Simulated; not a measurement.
Isolated molecules relaxed with PBE0-D4/def2-TZVP; ΔE leaves out vibrations. CCSD(T)/CBS adds triple-zeta CCSD(T) − MP2 to the extrapolated MP2 energy (def2 sets, frozen cores). This one scheme is used for every species. Functionals use def2-TZVPP. One conformer a species, not always the lowest.

Consider the cleavage of the B–Si bond: `CB([SiH3])CF` + HCl → `CB(Cl)CF` + SiH₄.

`CB([SiH3])CF`:

Z-matrix (Å, degrees):
```
C
B 1 1.560
H 1 1.093 2 115.5
H 1 1.097 2 109.6 3 -122.9
H 1 1.097 2 109.8 3 123.2
Si 2 2.026 1 122.6 3 -179.5
C 2 1.558 1 118.2 3 0.5
H 6 1.490 2 110.2 1 119.7
H 6 1.490 2 110.4 1 -121.1
H 6 1.491 2 112.2 1 -0.6
F 7 1.390 2 115.7 1 179.9
H 7 1.101 2 109.6 1 57.6
H 7 1.101 2 109.6 1 -57.9
```

HCl:

```xyz
2

Cl    0.469    0.422    0.103
H    -0.469   -0.422   -0.103
```

`CB(Cl)CF`:

Z-matrix (Å, degrees):
```
C
B 1 1.548
H 1 1.089 2 114.6
H 1 1.097 2 108.5 3 121.9
H 1 1.095 2 109.9 3 -124.2
Cl 2 1.761 1 121.8 3 -5.4
C 2 1.568 1 123.3 3 175.1
F 7 1.388 2 112.9 1 -0.3
H 7 1.098 2 110.5 1 121.1
H 7 1.098 2 110.4 1 -121.6
```

SiH₄:

Cartesian coordinates in Å:
```
Si 0.000 0.000 0.000
H 1.118 -0.385 0.897
H 0.465 1.041 -0.951
H -1.123 0.536 0.810
H -0.460 -1.192 -0.756
```

```tsv
level	ΔE (kcal/mol)
r2SCAN-D4	-28.9
PBE0-D4	-27.5
ωB97M-V	-29.6
PBE	-27.2
CCSD/def2-TZVPP	-28.8
HF/def2-QZVPP	-31.7
SCS-MP2/def2-QZVPP	-30.5
HF/CBS(def2)	-31.7
```

What does CCSD(T)/CBS give? (An estimate is asked.)

Computed: -28.5 kcal/mol. The listed levels differ from it by -0.4, 1.0, -1.1, 1.3, -0.3, -3.2, -2.0, -3.2 kcal/mol.

Largest T1 diagnostic among the species: 0.012.

From PBE to PBE0 (25 % exact exchange), in def2-TZVPP and without D4, ΔE moves by −0.7 kcal/mol. The D4 term adds +0.7 kcal/mol with B3LYP and +0.5 kcal/mol with PBE0; it sums over pairs of atoms, weighted by their polarisabilities, and B3LYP, whose exchange is more repulsive, gets the larger term.

B3LYP here is the variant with VWN-RPA as its local correlation; programs differ in this.

CCSD(T)/CBS has its own doubt, a few kJ/mol and more with outer-core shells, so smaller differences from it don't rank the levels.

Wall-clock times of runs on species here (2 to 13 atoms): PBE0-D4/def2-TZVPP single point (4 runs), 0.2 to 3.2 s each on 2 to 4 threads; B97M-V/def2-TZVPP single point (3 runs), 0.7 to 5.5 s each on 2 to 4 threads; wB97M-V/def2-TZVPP single point (4 runs), 0.8 to 13 s each on 2 to 4 threads; PBE0-D4/def2-TZVP vibrational analysis (3 runs), 1.5 s to 1.8 min each on 2 to 4 threads; MP2/def2-QZVPP single point (2 runs), 15 to 27 s each on 4 threads; CCSD(T)/def2-TZVPP single point (4 runs), 0.25 s to 3.6 min each on 2 to 4 threads. They ran on Arm Neoverse V1 or Intel Xeon Platinum 8488C (where recorded). Some hosts were shared, so the times are rough. The program was a development build.
